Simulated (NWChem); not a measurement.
System: GaH$_{4}$SCl; SMILES of its parts S.[GaH2][Cl]

Output (shortened):

```
             Northwest Computational Chemistry Package (NWChem) 7.3.0
             --------------------------------------------------------

                             Geometry "geometry" -> ""
                             -------------------------

 Output coordinates in angstroms (scale by  1.889725989 to convert to a.u.)

  No.       Tag          Charge          X              Y              Z
 ---- ---------------- ---------- -------------- -------------- --------------
    1 Ga                  31.0000     0.84990700     0.26569500     0.03278000
    2 H                    1.0000     1.33509400     0.15065300    -1.44906500
    3 H                    1.0000     1.69422100     0.10798300     1.33925800
    4 Cl                  17.0000    -0.97788000     1.45952600     0.28672100
    5 S                   16.0000    -0.41500700    -2.04290600     0.16009700
    6 H                    1.0000    -1.13216100    -1.67543200     1.24549000
    7 H                    1.0000    -1.38761700    -1.64070100    -0.68825400

 Effective nuclear repulsion energy (a.u.)     328.8009685912

  xc_inp: hfexch multiplicative factor not found.
                              NWChem Property Module
                              ----------------------

  itol2e modified to match energy
  convergence criterion.

                                 NWChem DFT Module
                                 -----------------

 Summary of "ao basis" -> "ao basis" (spherical)
 ------------------------------------------------------------------------------
       Tag                 Description            Shells   Functions and Types
 ---------------- ------------------------------  ------  ---------------------
 Ga                         cc-pvtz                 15       43   6s5p3d1f
 H                          cc-pvtz                  6       14   3s2p1d
 Cl                         cc-pvtz                 12       34   5s4p2d1f
 S                          cc-pvtz                 12       34   5s4p2d1f

  itol2e modified to match energy
  convergence criterion.

[...]

          -----------------------
          Electric field gradient
          -----------------------

 1 a.u. = 0.324123 10**(16) esu/cm**3  ( or statvolts/cm**2 ) = 0.97174 10**(22) v/m**2

 ------------------------------------------------------------
   Atom      X         Y         Z
 ------------------------------------------------------------
    1 Ga   1.60609   0.50209   0.06195
 ------------------------------------------------------------

 Electric field gradient in molecular frame (a.u.)
         XX             YY             ZZ             XY             XZ             YZ
 ------------------------------------------------------------------------------------------
       -0.228639      -2.068681       2.297321      -0.929753       0.316072       0.052317

 Principal components (a.u.) and orientation
 of principal axis w.r.t. absolute frame                      Asymmetry parameter eta
 --------------------------------------------------------------------------------------
       -2.462774       2.337207       0.125567                       0.898028

        0.388293       0.127657       0.912651
        0.920836      -0.015163      -0.389654
       -0.035903       0.991703      -0.123438

 ------------------------------------------------------------
   Atom      X         Y         Z
 ------------------------------------------------------------
    2 H    2.52296   0.28469  -2.73834
 ------------------------------------------------------------

 Electric field gradient in molecular frame (a.u.)
         XX             YY             ZZ             XY             XZ             YZ
 ------------------------------------------------------------------------------------------
        0.041631       0.055020      -0.096652       0.002698       0.051222      -0.012614

 Principal components (a.u.) and orientation
 of principal axis w.r.t. absolute frame                      Asymmetry parameter eta
 --------------------------------------------------------------------------------------
       -0.114528       0.059147       0.055381                       0.032889

       -0.311960       0.860009       0.403814
        0.075423      -0.401266       0.912851
        0.947097       0.315230       0.060314

 ------------------------------------------------------------
   Atom      X         Y         Z
 ------------------------------------------------------------
    3 H    3.20161   0.20406   2.53083
 ------------------------------------------------------------

 Electric field gradient in molecular frame (a.u.)
         XX             YY             ZZ             XY             XZ             YZ
 ------------------------------------------------------------------------------------------
        0.007696       0.054148      -0.061844       0.008349      -0.078264       0.015344

 Principal components (a.u.) and orientation
 of principal axis w.r.t. absolute frame                      Asymmetry parameter eta
 --------------------------------------------------------------------------------------
       -0.114513       0.059141       0.055372                       0.032908

        0.541415       0.750495       0.378982
       -0.102717      -0.388341       0.915773
        0.834458      -0.534741      -0.133165

 ------------------------------------------------------------
   Atom      X         Y         Z
 ------------------------------------------------------------
    4 Cl  -1.84793   2.75810   0.54182
 ------------------------------------------------------------

[...]
```

Level: Hartree-Fock/cc-pVTZ. The geometry was optimised at PBE0/def2-SVP. NWChem prints the field gradient with the sign opposite to the second derivative of the potential.

Question: Which NWChem input produces such a log?

Answer: Several could match; the one computed here: the input that was run:
```
start job
memory heap 200 mb stack 900 mb global 1100 mb
geometry units angstroms noautosym nocenter noautoz
  Ga     0.849907     0.265695     0.032780
  H      1.335094     0.150653    -1.449065
  H      1.694221     0.107983     1.339258
  Cl    -0.977880     1.459526     0.286721
  S     -0.415007    -2.042906     0.160097
  H     -1.132161    -1.675432     1.245490
  H     -1.387617    -1.640701    -0.688254
end
basis spherical
  Ga library cc-pvtz
  H library cc-pvtz
  Cl library cc-pvtz
  S library cc-pvtz
end
dft
  xc hfexch
  iterations 150
end
property
  efieldgrad
end
task dft property
```
